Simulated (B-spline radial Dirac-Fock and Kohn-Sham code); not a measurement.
## Total and shell-resolved photoionisation of Rn

System: neutral radon, 1s2 2s2 2p6 3s2 3p6 3d10 4s2 4p6 4d10 4f14 5s2 5p6 5d10 6s2 6p6.

Calculated with a radial atomic solver, using a relativistic central-field model (Hartree-Slater potential of the initial state, Latter tail, multipole expansion of the photon field, Dirac-Fock thresholds).

Computed thresholds (eV): K 98398.0, L1 18061.4, L2 17336.5, L3 14617.6, M1 4489.5, M2 4164.1, M3 3543.2, M4 3021.0, M5 2893.0, N1 1104.9, N2 961.2, N3 803.9, N4 571.4, N5 542.1, N6 236.4, N7 229.6, O1 222.3, O2 168.3, O3 135.8, O4 55.49, O5 51.03, P1 28.00, P2 13.75, P3 9.83.

```csv
photon energy (eV),total (b),K (%),L (%),M (%),N (%),O (%),P (%),tabulated (b)
21.22,2.576e+07,–,–,–,–,–,100.0,–
40.81,3.072e+06,–,–,–,–,–,100.0,–
60,4.532e+07,–,–,–,–,98.0,2.0,–
80,2.255e+07,–,–,–,–,98.2,1.8,–
100,7.713e+06,–,–,–,–,96.7,3.3,–
150,1.737e+06,–,–,–,–,92.9,7.1,–
200,861000,–,–,–,–,90.6,9.4,–
300,1.610e+06,–,–,–,68.2,28.9,2.9,–
400,4.674e+06,–,–,–,90.8,8.5,0.7,–
600,4.348e+06,–,–,–,92.7,6.8,0.4,–
800,2.898e+06,–,–,–,91.9,7.6,0.4,–
1000,2.150e+06,–,–,–,91.8,7.8,0.4,2.143e+06
1253.6,1.439e+06,–,–,–,91.1,8.4,0.5,1.419e+06
1486.9,1.025e+06,–,–,–,90.3,9.2,0.5,1.015e+06
2000,551700,–,–,–,89.0,10.4,0.6,545000
2984.4,585400,–,–,61.4,33.7,4.6,0.3,–
4000,466100,–,–,75.3,21.3,3.2,0.2,463400
5414.7,247000,–,–,77.4,19.2,3.1,0.2,244900
6000,191700,–,–,77.4,19.1,3.2,0.2,190400
8047.8,91790,–,–,77.1,19.2,3.4,0.3,91300
9251.7,64450,–,–,76.9,19.2,3.5,0.3,64030
12000,33070,–,–,76.8,19.2,3.7,0.4,32780
15000,45200,–,59.1,31.3,7.9,1.5,0.2,45110
17479.3,41850,–,70.5,22.6,5.7,1.1,0.1,41750
22162.9,26390,–,74.9,19.1,4.9,1.0,0.1,26310
30000,12000,–,75.4,18.7,4.8,1.0,0.1,12000
40000,5594,–,75.7,18.5,4.7,1.0,0.1,5597
59318.2,1935,–,75.9,18.3,4.7,1.0,0.1,1937
80000,857.1,–,76.0,18.2,4.7,1.0,0.1,857.7
100000,2092,77.7,16.9,4.0,1.0,0.2,0.0,2125
150000,734.9,79.1,15.9,3.8,1.0,0.2,0.0,741.2
200000,346.2,79.7,15.4,3.7,1.0,0.2,0.0,349.1
```

Tabulated values: Elam, Ravel and Sieber (2002) photoabsorption table (xraylib 4.2).

**Question.** With what power of the photon energy does the total fall between 150000 and 200000 eV?

**Answer.** As E^-2.62. The non-relativistic Born limit for an s electron far above threshold is E^-3.5; near threshold and at relativistic energies the fall is slower.
